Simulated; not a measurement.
Reaction (redistribution): `NB(F)Cl` + `[CH3][In]([NH2])[Br]` → `CB(N)Cl` + `[NH2][In]([F])[Br]`

Calculated with an electronic-structure code (gas phase, PBE0-D4/def2-TZVP geometries, no zero-point term in ΔE). CCSD(T)/CBS adds triple-zeta CCSD(T) − MP2 to the extrapolated MP2 energy (def2 sets, frozen cores). This one scheme is used for every species. DFT in def2-TZVPP. def2 core potentials past Kr. For Br, In outer-core shells are correlated without core-valence functions, which leaves a few kJ/mol of doubt a bond. Scalar relativity is left out up to krypton. One conformer a species, not always the lowest.

`NB(F)Cl`:

Z-matrix (Å, degrees):
```
N
B 1 1.388
H 1 1.003 2 122.7
H 1 1.005 2 122.0 3 180.0
F 2 1.328 1 120.6 3 -180.0
Cl 2 1.766 1 121.2 3 -0.0
```

`[CH3][In]([NH2])[Br]`:

Z-matrix (Å, degrees):
```
C
In 1 2.128
H 1 1.090 2 108.8
H 1 1.090 2 108.9 3 118.4
H 1 1.089 2 111.0 3 -120.8
N 2 2.004 1 132.2 3 119.0
Br 2 2.493 1 118.3 3 -54.7
H 6 1.008 2 120.7 1 27.2
H 6 1.009 2 117.7 1 167.7
```

`CB(N)Cl`:

```xyz
9

C    -0.856   -0.655   -0.520
B     0.502   -0.034   -0.057
N     0.607    1.016    0.846
Cl    2.027   -0.694   -0.713
H    -0.959   -0.579   -1.607
H    -1.726   -0.180   -0.061
H    -0.886   -1.724   -0.286
H     1.489    1.404    1.134
H    -0.198    1.448    1.265
```

`[NH2][In]([F])[Br]`:

Z-matrix (Å, degrees):
```
N
In 1 2.000
H 1 1.011 2 114.6
H 1 1.010 2 115.6 3 -128.8
F 2 1.942 1 116.9 3 -28.3
Br 2 2.437 1 127.8 3 159.1
```

```tsv
level	ΔE (eV)
PBE-QIDH	0.67
MP2/def2-SVP	0.64
```

(1) What does CCSD(T)/CBS give? (An estimate is asked.)

Largest T1 diagnostic among the species: 0.013.

Answers

(1) The calculation gave: +0.61 eV. The listed levels differ from it by 0.06, 0.03 eV.

From PBE to PBE0 (25 % exact exchange), in def2-TZVPP and without D4, ΔE moves by +0.06 eV. Leaving LDA and LC-ωPBE aside and taking each functional with its dispersion term where it has one, the values, not all of them listed here, spread over 0.16 eV, from revPBE-D4 to PBE-QIDH. LDA lies +0.14 eV from PBE without D4.

CCSD(T)/CBS has its own doubt, a few kJ/mol and more with outer-core shells, so smaller differences from it don't rank the levels.

Wall-clock times of runs on species here (6 to 9 atoms): revPBE-D4/def2-TZVPP single point (4 runs), 1.1 to 2 s each on 2 to 4 threads; LC-wPBE/def2-TZVPP single point, 2.1 s on 2 threads; PBE0-D4/def2-TZVP relaxation (4 runs), 18 to 66 s each on 2 to 4 threads; PBE0-D4/def2-TZVP vibrational analysis (4 runs), 82 to 91 s each on 2 to 4 threads. They ran on various AMD EPYC, Arm Neoverse and Intel Xeon processors (where recorded). Some hosts were shared, and the program was a development build.
